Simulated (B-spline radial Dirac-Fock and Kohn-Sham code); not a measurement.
Photoemission from Fl at Mg Kα (1253.6 eV), detector at θ = 54.7°, φ = 180°

System: the free flerovium atom, configuration 1s2 2s2 2p6 3s2 3p6 3d10 4s2 4p6 4d10 4f14 5s2 5p6 5d10 5f14 6s2 6p6 6d10 7s2 7p2 (predicted ground configuration). Model: Dirac-Hartree-Slater photoionisation with a Latter tail; cross sections with all multipoles, angular parameters from the dipole term and its interference with E2. Program: a B-spline atomic structure program. Thresholds are orbital energies of the model. For linearly polarised light dσ/dΩ = σ/(4π) [1 + β P₂(cos θ) + (δ + γ cos²θ) sin θ cos φ], with θ from the polarisation vector and φ the angle between the beam and the projection of the electron momentum on the plane normal to the polarisation. The dipole factor is 1 + βP₂ and the non-dipole term is the rest of the bracket. Open shells are filled statistically over j.

Input file task.json (cfg lists n, l and occupation; rrms is the nuclear radius in fm):

```json
{"items": [{
  "Z": 114,
  "q": 0,
  "cfg": [[1, 0, 2], [2, 0, 2], [2, 1, 6], [3, 0, 2], [3, 1, 6], [3, 2, 10], [4, 0, 2], [4, 1, 6], [4, 2, 10], [4, 3, 14], [5, 0, 2], [5, 1, 6], [5, 2, 10], [5, 3, 14], [6, 0, 2], [6, 1, 6], [6, 2, 10], [7, 0, 2], [7, 1, 2]],
  "A": 290,
  "rrms": 6.1036,
  "do": "xps",
  "hv": [53.4, 66.3, 80, 81.6, 122.0, 132.0, 162.0, 197.0, 199.0, 400, 467.0, 541.0, 800, 1000, 1253.6, 1970.0, 2050.0, 2680.0, 2984.4, 3000.0, 3320.0, 3470.0, 4830.0, 5490.0, 5790.0, 6330.0, 7670.0, 11000.0, 12000, 15000]
}]}
```

Launch: `python xray2_run.py task.json out`

| subshell | threshold (eV) | σ (kb) | β | γ | δ | dipole factor | non-dipole term | dσ/dΩ (kb/sr) |
| --- | --- | --- | --- | --- | --- | --- | --- | --- |
| 4f5/2 | 1132.6 | 1550 | 0.75 | -0.01 | -0.001 | 1.001 | +0.004 | 124 |
| 4f7/2 | 1092.4 | 1770 | 0.54 | -0.02 | -0.005 | 1.000 | +0.010 | 142 |
| 5s | 865.0 | 17.4 | -0.26 | 0.18 | 0.035 | 1.000 | -0.078 | 1.28 |
| 5p1/2 | 754.6 | 11.3 | 0.25 | 0.07 | 0.066 | 1.000 | -0.073 | 0.834 |
| 5p3/2 | 507.4 | 67.2 | 0.29 | 0.24 | 0.074 | 1.000 | -0.125 | 4.68 |
| 5d3/2 | 343.6 | 71.1 | 0.14 | 0.20 | 0.087 | 1.000 | -0.125 | 4.95 |
| 5d5/2 | 308.8 | 119 | 0.84 | 0.32 | 0.039 | 1.001 | -0.120 | 8.33 |
| 5f5/2 | 113.3 | 154 | 0.81 | -0.02 | 0.002 | 1.001 | +0.004 | 12.3 |
| 5f7/2 | 105.6 | 200 | 0.88 | -0.04 | 0.006 | 1.001 | +0.006 | 16.0 |
| 6s | 169.7 | 5.23 | 0.12 | 0.47 | 0.021 | 1.000 | -0.145 | 0.356 |
| 6p1/2 | 128.1 | 2.87 | 0.01 | 0.54 | 0.005 | 1.000 | -0.151 | 0.194 |
| 6p3/2 | 73.19 | 15.7 | 0.58 | 0.34 | 0.031 | 1.001 | -0.119 | 1.10 |
| 6d3/2 | 24.21 | 11.1 | 0.38 | 0.25 | 0.036 | 1.000 | -0.098 | 0.798 |
| 6d5/2 | 19.46 | 16.9 | 1.05 | 0.29 | 0.011 | 1.001 | -0.089 | 1.23 |
| 7s | 18.07 | 0.817 | 0.20 | 0.52 | 0.019 | 1.000 | -0.157 | 0.0548 |
| 7p1/2 | 8.88 | 0.104 | 0.05 | 0.63 | -0.006 | 1.000 | -0.166 | 0.00693 |
| 7p3/2 | 4.32 | 0.304 | 0.61 | 0.35 | 0.026 | 1.001 | -0.117 | 0.0214 |

Values without a named source are computed, but for edge energies of neutral atoms, which are taken from tables.
